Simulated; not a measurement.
**Question.** Predict a relaxed structure of W(CH)F3 (CHF3W), charge 0, singlet, at r2SCAN-D4/def2-SVP.

**Answer.** 
Cartesian coordinates in Å:
```
W 0.349 -0.142 0.382
C -0.784 0.320 -0.857
H -1.497 0.610 -1.635
F 2.022 0.174 -0.393
F -0.028 -1.948 0.689
F -0.062 0.986 1.815
```
Point group C3v (tolerance 0.1 Å). The metal has 4 neighbours: C 1.74 Å, F 1.87 Å, F 1.87 Å, F 1.87 Å. This is one stationary point.

In the def2 sets W takes a core potential; there is no spin–orbit coupling. The restricted singlet is unstable towards broken spin symmetry in Hartree–Fock (as tested in another run); at r2SCAN-D4/def2-SVP this wasn't settled.

The r2SCAN-D4/def2-SVP relaxation behind this (6 atoms in its input) needed 7.5 s of wall time on 4 threads of Intel Xeon Platinum 8581C. The host was shared, and the program was a development build.
